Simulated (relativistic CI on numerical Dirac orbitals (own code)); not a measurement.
**The 80-electron sequence from Hg to Pa11+**

Calculated at this level of theory: Dirac-Coulomb-Breit CI, separate exchange-only KLI orbitals for each configuration, model QED, valence Slater integrals scaled by 0.9, P86 correlation energy added to each configuration (own radial code, finite nucleus).

Configurations in the expansion (outside the closed core [Xe] 4f14 5d10): 6s², 6s5f, 6s6p, 6p², 5f², 6s6d, 5f6p. Levels of other configurations are missing.

Energies above each ion's lowest level, in eV. Levels are followed by their leading LS label, which can pass from one level to another where the coupling changes. † marks energies above the tabulated ionisation limit.

```
  Ion  6s² ¹S0  6s6p ³P°0  6s6p ³P°1  6s6p ³P°2  6s6p ¹P°1  6p² ³P0  6p² ³P1
   Hg        0     3.9601     4.2184     4.7362     6.6473  10.545†  10.825†
  Tl+        0     5.4716     5.9018     6.9797     9.5954    14.19   14.962
 Pb2+        0     6.8605     7.4493     9.1491     12.167   17.474   18.786
 Bi3+        0     8.1925     8.9314      11.33     14.644   20.572   22.623
 Po4+        0     9.4912     10.374     13.555      17.11   23.561   26.403
 At5+        0     10.768     11.789     15.842     19.605   26.483   30.211
 Rn6+        0     12.027     13.183     18.201     22.151   29.356   34.065
 Fr7+        0     13.278     14.564     20.647     24.769     32.2    37.99
 Ra8+        ?          ?          ?          ?          ?        ?        ?
 Ac9+        0      15.77     17.306     25.838     30.272   37.831    46.11
Th10+        0     17.012     18.671     28.597     33.176   40.625   50.321
Pa11+        0     18.263      20.04     31.485     36.202   43.424   54.662
```

Fill in the row of Ra8+.

6s² ¹S0 0, 6s6p ³P°0 14.524, 6s6p ³P°1 15.937, 6s6p ³P°2 23.188, 6s6p ¹P°1 27.471, 6p² ³P0 35.021, 6p² ³P1 42 (eV).

The lowest level keeps the configuration 6s² and J = 0 throughout.

The members near neutrality are the least accurate: they can be off by several eV, miss lower levels of configurations outside the list, or start from a wrong lowest level.

Timing: 12 timed runs behind this took 0.77 to 1.4 s of wall time each (median 0.85 s), on one thread (processor not recorded).
